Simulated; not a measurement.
The numbers below are computed, except where a source is named.
All-electron atom: Lr22+ in [Hg] 5f1 (the NIST ground configuration). Level of theory: scalar-relativistic Kohn-Sham, LDA (Slater exchange, VWN5 correlation), spin-polarised, spherical densities, finite nucleus; open shells are filled with parallel spins first (spin-orbit coupling, left out, can overturn this in heavy ions); Fermi nuclear charge, rms radius 5.95 fm (estimated from 0.836 A^(1/3) + 0.57 fm) (a radial shooting solver on a logarithmic mesh with Libxc functionals).

X-ray form factor f0, the Fourier transform of the density (f0(0) = 81):

| sin(theta)/lambda (1/angstrom) | f0 (electrons) |
|---|---|
| 0.05 | 80.748 |
| 0.1 | 80.001 |
| 0.15 | 78.789 |
| 0.2 | 77.158 |
| 0.25 | 75.169 |
| 0.3 | 72.890 |
| 0.4 | 67.751 |
| 0.5 | 62.299 |
| 0.6 | 56.978 |
| 0.8 | 47.712 |
| 1 | 40.619 |
| 1.25 | 34.050 |
| 1.5 | 28.964 |
| 2 | 21.284 |

Time and hardware: the run behind this needed 0.41 s of wall time on one thread (processor not recorded).
